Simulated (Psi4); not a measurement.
C$_{3}$H$_{6}$O, charge -1, doublet, at a GFN2-xTB geometry (a state made from the parent by changing its charge; the spin is typed, not shown lowest) (a gas-phase anion, which may not be bound at this level). Base run: Psi4 1.11 with MP2/def2-SV(P).

The Psi4 input:
```
memory 2 GB

molecule {
-1 2
C    -1.23000776   -0.01815569   -0.70402132
C    -0.02294410    0.16394531    0.20501992
C     1.28866707    0.16312758   -0.56711666
O    -0.05904402   -0.27027316    1.44413418
H    -1.22558377   -0.97844920   -1.26463982
H    -1.27877931    0.78009714   -1.45933864
H    -2.14688240    0.00862961   -0.11403996
H     2.12329948    0.31597875    0.11806931
H     1.48188848   -0.78357711   -1.11747293
H     1.30411841    0.96600290   -1.31894310
}

set {
  basis def2-sv(p)
  reference uhf
  freeze_core true
}

energy('mp2')
print_variables()
```

Each row names what was changed in the base input (with any setting that the change needs).

```csv
change,basis functions,E (Eh),MP2 correlation (Eh),core-seconds (rough)
base,68,-192.27218,-0.55962,2
basis = 6-31G,48,-192.18292,-0.38892,2
basis = 3-21G,48,(withheld),(withheld),2
basis = 6-31G*,(withheld),(withheld),(withheld),2
basis = cc-pVDZ,86,-192.49353,-0.60804,2
basis = pcseg-1,86,-192.44019,-0.61019,2
basis = 6-31+G*,(withheld),(withheld),(withheld),3
basis = 6-311G**,108,-192.57178,-0.64649,3
basis = aug-cc-pVDZ,146,-192.56983,-0.65318,4
basis = aug-pcseg-1,146,-192.49880,-0.64584,4
basis = cc-pVTZ,204,-192.71116,-0.75996,5
basis = def2-TZVPP,(withheld),(withheld),(withheld),5
basis = aug-cc-pVTZ,322,-192.74505,-0.78256,20
```

### Question
Complete the blanks.

### Answer

- basis = 3-21G, E (Eh): -191.17100
- basis = 3-21G, MP2 correlation (Eh): -0.38153
- basis = 6-31G*, basis functions: 72
- basis = 6-31G*, E (Eh): -192.43199
- basis = 6-31G*, MP2 correlation (Eh): -0.56462
- basis = 6-31+G*, basis functions: 88
- basis = 6-31+G*, E (Eh): -192.47729
- basis = 6-31+G*, MP2 correlation (Eh): -0.58377
- basis = def2-TZVPP, basis functions: 208
- basis = def2-TZVPP, E (Eh): -192.72025
- basis = def2-TZVPP, MP2 correlation (Eh): -0.75858

Totals compare only among sets that treat the same electrons; sets with core potentials leave the core out.

Open shells are given as the SCF converged; they aren't shown to be the lowest states, and a large step between rows can be another state.

A gas-phase anion may not be bound at this level; its values then depend on the basis.
